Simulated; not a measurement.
Reactions of CH₃AlBr₂, SMILES `[CH3][Al]([Br])[Br]`.

Calculated with an electronic-structure code (gas phase, PBE0-D4/def2-TZVP geometries, no zero-point term in ΔE). CCSD(T)/CBS is the MP2 limit (def2-TZVPP, def2-QZVPP) plus CCSD(T) − MP2 in def2-TZVPP, frozen cores. Functionals use def2-TZVPP. Elements past krypton have def2 core potentials. For Br, Ga, In, Sn outer-core shells are correlated without core-valence functions, which leaves a few kJ/mol of doubt a bond. Scalar relativity is left out up to krypton. One conformer a species, not always the lowest.

```csv
reaction,ωB97M-V (kJ/mol),r2SCAN-D4 (kJ/mol)
`[CH3][Al]([Br])[Br]` + `N[SiH]([SiH3])Br` → `[CH3][Al]([NH2])[Br]` + `[SiH3][SiH](Br)Br`,33,33
`[CH3][Al]([Br])[Br]` + `C=CCS` → `C=C(C)CS` + `[Br][AlH][Br]`,34,35
`[CH3][Al]([Br])[Br]` + `C[CH](C)[Sn][Cl]` → `C[CH](C)[Al]([CH3])[Br]` + `[Cl][Sn][Br]`,-4,-7
`[CH3][Al]([Br])[Br]` + `[GaH3]` → `[CH3][Al]([GaH2])[Br]` + HBr,142,139
`[CH3][Al]([Br])[Br]` + `[CH3][InH][CH3]` → `[CH3][In]([CH3])[CH3]` + `[Br][AlH][Br]`,32,34
```

Q: Give the CCSD(T)/CBS values in the same order. (Estimate.)

A: Computed: 32, 33, 4, 137, 25 kJ/mol.

Largest T1 diagnostic: 0.013, for `[GaH3]`.

Wall times of runs on species here: PBE0-D4/def2-TZVP vibrational analysis (14 runs), 3.5 s to 6 min each. They ran on 2 to 8 threads of various AMD EPYC, Arm Neoverse and Intel Xeon processors (where recorded), plus one NVIDIA H100 GPU for 2 of the runs. Some shared hosts and GPUs; development build.
